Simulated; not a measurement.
Ionisation ladder of berkelium, from Bk XLV to Bk LXVI. Each ion is in the ground configuration listed by NIST, and IE = E(next ion) - E(this ion). Calculated with a radial shooting solver on a logarithmic mesh with Libxc functionals: scalar-relativistic Kohn-Sham, PBE, spin-unpolarised, spherical densities, point nucleus.

species,configuration,"IE, Delta-SCF (eV)",-e(HOMO) (eV),HOMO,"IE, NIST (eV)",kind,error (eV)
Bk XLV,[Kr] 4d10 4f7,2192.1,2154.1,4f,2140,theory,+52.1
Bk XLVI,[Kr] 4d10 4f6,2270.6,2232.1,4f,2240,theory,+30.6
Bk XLVII,[Kr] 4d10 4f5,2350.1,2311.1,4f,2320,theory,+30.1
Bk XLVIII,[Kr] 4d10 4f4,2430.6,2391.1,4f,2410,theory,+20.6
Bk XLIX,[Kr] 4d10 4f3,2512.1,2472.2,4f,2490,theory,+22.1
Bk L,[Kr] 4d10 4f2,2594.6,2554.2,4f,2580,theory,+14.6
Bk LI,[Kr] 4d10 4f1,2678.0,2637.2,4f,2670,theory,+8.0
Bk LII,[Kr] 4d10,3114.0,3077.7,4d,3080,theory,+34.0
Bk LIII,[Kr] 4d9,3192.1,3155.5,4d,3154,theory,+38.1
Bk LIV,[Kr] 4d8,3270.7,3233.9,4d,3232,theory,+38.7
Bk LV,[Kr] 4d7,3349.9,3312.8,4d,3315,theory,+34.9
Bk LVI,[Kr] 4d6,3429.7,3392.3,4d,3393,theory,+36.7
Bk LVII,[Kr] 4d5,3510.0,3472.3,4d,3469,theory,+41.0
Bk LVIII,[Kr] 4d4,3590.8,3552.9,4d,3630,theory,-39.2
Bk LIX,[Kr] 4d3,3672.2,3634.0,4d,3709,theory,-36.8
Bk LX,[Kr] 4d2,3754.1,3715.6,4d,3797,theory,-42.9
Bk LXI,[Kr] 4d1,3836.4,3797.7,4d,3877,theory,-40.6
Bk LXII,[Kr],4313.6,4276.3,4p,4202,theory,+111.6
Bk LXIII,[Ar] 3d10 4s2 4p5,4395.6,4358.1,4p,4281,theory,+114.6
Bk LXIV,[Ar] 3d10 4s2 4p4,4477.9,4440.2,4p,4365,theory,+112.9
Bk LXV,[Ar] 3d10 4s2 4p3,4560.2,4522.5,4p,4445,theory,+115.2
Bk LXVI,[Ar] 3d10 4s2 4p2,4642.7,4604.8,4p,4940,theory,-297.3

Reference values: NIST Atomic Spectra Database (exp. = measured, semi-emp. = semi-empirical, theory = theoretical value adopted there). The ionisation energy per charge of the ion left behind rises most, in proportion, at Bk LII ([Kr] 4d10), from 52.511 to 59.884 eV. Spin polarisation and multiplet splitting are left out, so open shells lie too high by an amount that depends on their filling. Spin-orbit splitting is averaged out at the scalar-relativistic level.

Beside tabulated values, note that spin-unpolarised runs miss the spin-polarisation part of the exchange energy of open shells, and scalar-relativistic runs lack spin-orbit coupling.

Cost: 23 timed runs behind this took 0.09 to 0.12 s of wall time each (median 0.11 s), on one thread (processor not recorded).
